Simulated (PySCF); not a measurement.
PySCF was given this input:
```python
from pyscf import gto, scf, dft
import numpy

mol = gto.M(
    atom='''
C    -0.65225698   -0.04060582    0.00295843
C     0.65225698    0.04060582   -0.00295843
H    -1.33013860    0.73875621    0.37284167
H    -1.23155843   -0.89823292   -0.36122265
H     1.33677212   -0.81125790    0.09455829
H     1.22492491    0.97073461   -0.10617731
''',
    basis='aug-cc-pvtz',
    charge=1,
    spin=1,
    verbose=4,
)
print('smallest overlap eigenvalue', numpy.linalg.eigvalsh(mol.intor('int1e_ovlp'))[0])

mf = dft.UKS(mol)
mf.xc = 'blyp'
mf = mf.density_fit(auxbasis='def2-universal-jkfit')
mf.kernel()
```

Task: Predict the nuclear repulsion energy from DF-BLYP/aug-cc-pVTZ run with PySCF.

Result: 33.4354 Eh

Task: Give the Mulliken (on the basis functions themselves) charges in atom order at the level DF-BLYP/aug-cc-pVTZ.

Result: C1 -0.40, C2 -0.40, H3 0.45, H4 0.45, H5 0.45, H6 0.45

The nuclear repulsion energy follows from the geometry alone, whatever the functional or basis. The charges belong to the state on which the SCF converged, which isn't shown to be the lowest. With diffuse functions, Mulliken charges depend strongly on the basis and are a poor guide to where the charge sits.
